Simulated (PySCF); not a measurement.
# Lr⁹⁴⁺: ionisation energy

Lr⁹⁴⁺ [He] 2s2 2p5 [2p1/2^2 2p3/2^3, M_J = 3/2] → Lr⁹⁵⁺ [He] 2s2 2p4 [2p1/2^2 2p3/2^2, M_J = 2], as a difference of total energies. Calculation: PySCF 2.14, in an even-tempered Gaussian basis (16 s from 100 bohr⁻², ratio 2.4; 14 p from 130 bohr⁻², ratio 2.4; 5 d from 440 bohr⁻², ratio 2.6; 4 f from 660 bohr⁻², ratio 2.6); the two-component X2C-1e Hamiltonian. Correlated levels: nothing frozen; the 26 highest virtual spinors dropped. "Screened" scales the spin-orbit matrix elements by Boettger's factors to mimic the two-electron term; Breit and QED terms are absent.

```
                    method  ionisation energy (eV)
           GHF (spin-free)                 34609.7
          GMP2 (spin-free)                 34611.7
 GHF (screened spin-orbit)                 32912.1
GMP2 (screened spin-orbit)                 32913.9
```

For this ion Breit and QED terms and the two-electron picture change, all absent here, outweigh the correlation shift from GHF to GMP2.

The spin-free rows relax to the high-spin LS determinant and lack the spin-orbit shift.

The labels give the starting determinants; with spin-orbit coupling the two ends relaxed to ⟨J²⟩ = 3.75, ⟨L²⟩ = 2.13, ⟨S²⟩ = 0.88 and ⟨J²⟩ = 6.00, ⟨L²⟩ = 3.40, ⟨S²⟩ = 1.43.

For comparison: 32900 ± 400 eV (theoretical estimate listed by NIST; NIST Atomic Spectra Database, ionization energies).
